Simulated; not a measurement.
Question: Name a neutral molecule of B, C, O and H with zero-point energy (PBE0-D4/def2-TZVP) between 315 and 331 kJ/mol and size of the dipole moment (B3LYP/def2-TZVPP) between 1.45 and 1.75 D (PBE0-D4/def2-TZVP geometry).

Answer: `CCB(C)O` (318.3 kJ/mol, 1.50 D). Other molecules can fit too; these were computed, each in one conformer that needn't be the lowest.

B3LYP here is the variant with VWN-RPA as its local correlation; programs differ in this.

Wall-clock time of a run on this molecule: PBE0-D4/def2-TZVP vibrational analysis, 3.1 min. It ran on 4 threads of Arm Neoverse V2. Shared host; development build.
